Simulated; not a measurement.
Reactions of C$_{5}$H$_{11}$Cl$_{2}$In, SMILES `CC(C)(C)[CH2][In]([Cl])[Cl]`.

Computed with an electronic-structure code on PBE0-D4/def2-TZVP structures; ΔE is electronic, products minus reactants. CCSD(T)/CBS is the MP2 limit (def2-TZVPP, def2-QZVPP) plus CCSD(T) − MP2 in def2-TZVPP, frozen cores. This one scheme is used for every species. DFT in def2-TZVPP. Elements past krypton have def2 core potentials. For Ga, In outer-core shells are correlated without core-valence functions, which leaves a few kJ/mol of doubt a bond. Scalar relativity is left out up to krypton. One conformer a species, not always the lowest.

| reaction | CCSD(T)/CBS(def2) (kcal/mol) |
| --- | --- |
| `CC(C)(C)[CH2][In]([Cl])[Cl]` + `CNC` → `C[N](C)[In]([Cl])[Cl]` + `CC(C)(C)C` | -2.9 |
| `CC(C)(C)[CH2][In]([Cl])[Cl]` + H₂ → `[CH3][In]([Cl])[Cl]` + `CC(C)C` | ? |
| `CC(C)(C)[CH2][In]([Cl])[Cl]` + `F[SiH](F)F` → `CC(C)(C)C[Si](F)(F)F` + `[Cl][InH][Cl]` | -0.5 |
| `CC(C)(C)[CH2][In]([Cl])[Cl]` + `C[Si](C)(C)O` → `C[Si](C)(C)[O][In]([Cl])[Cl]` + `CC(C)(C)C` | -9.8 |
| `CC(C)(C)[CH2][In]([Cl])[Cl]` + `C[Si](C)(C)[CH2][Ga]([Cl])[Cl]` → `C[Si](C)(C)[CH2][In]([Cl])[Cl]` + `CC(C)(C)[CH2][Ga]([Cl])[Cl]` | ? |
| `CC(C)(C)[CH2][In]([Cl])[Cl]` + `CC(C)(C)N` → `CC(C)(C)[NH][In]([Cl])[Cl]` + `CC(C)(C)C` | -4.1 |
| `CC(C)(C)[CH2][In]([Cl])[Cl]` + `C[SiH](C)C` → `C[Si](C)(C)[CH2][In]([Cl])[Cl]` + `CC(C)C` | -12.4 |

Fill in the missing values. (Estimate.)

Computed: `CC(C)(C)[CH2][In]([Cl])[Cl]` + H₂ → `[CH3][In]([Cl])[Cl]` + `CC(C)C`: -11.1 kcal/mol; `CC(C)(C)[CH2][In]([Cl])[Cl]` + `C[Si](C)(C)[CH2][Ga]([Cl])[Cl]` → `C[Si](C)(C)[CH2][In]([Cl])[Cl]` + `CC(C)(C)[CH2][Ga]([Cl])[Cl]`: +0.8 kcal/mol.

Largest T1 diagnostic: 0.014, for `C[N](C)[In]([Cl])[Cl]`.

Wall-clock times of runs on species here (2 to 16 atoms): CCSD(T)/def2-QZVPP single point, 0.15 s on 2 threads; PBE0-D4/def2-TZVP vibrational analysis (10 runs), 0.15 s to 5.1 min each on 2 to 4 threads, plus one NVIDIA H100 GPU for 2 of the runs. They ran on various AMD EPYC, Arm Neoverse and Intel Xeon processors (where recorded). Some hosts and some GPUs were shared, and the program was a development build.
